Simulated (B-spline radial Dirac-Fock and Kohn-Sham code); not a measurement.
# Core-hole lifetimes of Pa⁵⁺

System: Pa⁵⁺, [Xe] 4f14 5d10 6s2 6p6, inside a Watson sphere of charge -5 and radius 1.8 Å (a model of the Madelung potential; inside it an electron's potential energy is raised by 40.0 eV).

The run's input, task.json:

```json
{"items": [{
  "Z": 91,
  "q": 5,
  "cfg": [[1, 0, 2], [2, 0, 2], [2, 1, 6], [3, 0, 2], [3, 1, 6], [3, 2, 10], [4, 0, 2], [4, 1, 6], [4, 2, 10], [4, 3, 14], [5, 0, 2], [5, 1, 6], [5, 2, 10], [6, 0, 2], [6, 1, 6]],
  "A": 231,
  "rrms": 5.6995,
  "watson": [-5, 1.8],
  "do": ["binding", "quiet", "decay"],
  "holes": ["K", "L1", "L2", "L3", "M1", "M2", "M3", "M4", "M5", "N1", "N2", "N3", "N4", "N5", "N6", "N7"]
}]}
```

Run with: `python xray_run.py task.json out`

Model: a relativistic independent-particle model: LDA orbitals of the hole state, radiative multipoles to third order, Auger rates from the Coulomb interaction with a continuum orbital, Dirac-Fock energies. Program: a radial atomic solver.

Partial widths are in eV. Coster-Kronig decay leaves a hole in the same principal shell; its rates are the weakest part of the model, often 1.5 to 2.5 times too large and more for N holes. Holes without an open Auger channel, or with an unreliable SCF state, are not listed.

| hole | radiative | Auger | Coster-Kronig | total | fluorescence yield | lifetime (fs) |
| --- | --- | --- | --- | --- | --- | --- |
| 1s | 87.0 | 2.02 | 0 | 89.0 | 0.977 | 0.00740 |
| 2s | 2.33 | 2.23 | 11.7 | 16.3 | 0.143 | 0.0405 |
| 2p1/2 | 4.01 | 3.11 | 0.850 | 7.97 | 0.503 | 0.0826 |
| 2p3/2 | 3.40 | 4.54 | 0 | 7.94 | 0.428 | 0.0829 |
| 3s | 0.109 | 1.61 | 17.6 | 19.3 | 0.00563 | 0.0341 |
| 3p1/2 | 0.118 | 1.72 | 12.8 | 14.6 | 0.00807 | 0.0450 |
| 3p3/2 | 0.131 | 2.37 | 8.09 | 10.6 | 0.0124 | 0.0622 |
| 3d3/2 | 0.165 | 3.20 | 0.213 | 3.58 | 0.0460 | 0.184 |
| 3d5/2 | 0.153 | 3.42 | 0 | 3.57 | 0.0428 | 0.184 |
| 4s | 0.00614 | 0.407 | 14.6 | 15.0 | 0.000409 | 0.0439 |
| 4p1/2 | 0.00766 | 0.444 | 12.6 | 13.0 | 0.000589 | 0.0506 |
| 4p3/2 | 0.00546 | 0.502 | 8.06 | 8.57 | 0.000638 | 0.0768 |
| 4d3/2 | 0.00374 | 0.604 | 5.66 | 6.27 | 0.000598 | 0.105 |
| 4d5/2 | 0.00290 | 0.693 | 5.24 | 5.93 | 0.000488 | 0.111 |
| 4f5/2 | 0.000110 | 0.120 | 0 | 0.120 | 0.000918 | 5.50 |
| 4f7/2 | 0.000100 | 0.154 | 0 | 0.154 | 0.000652 | 4.28 |

Values without a named source are computed, but for edge energies of neutral atoms, which are taken from tables.
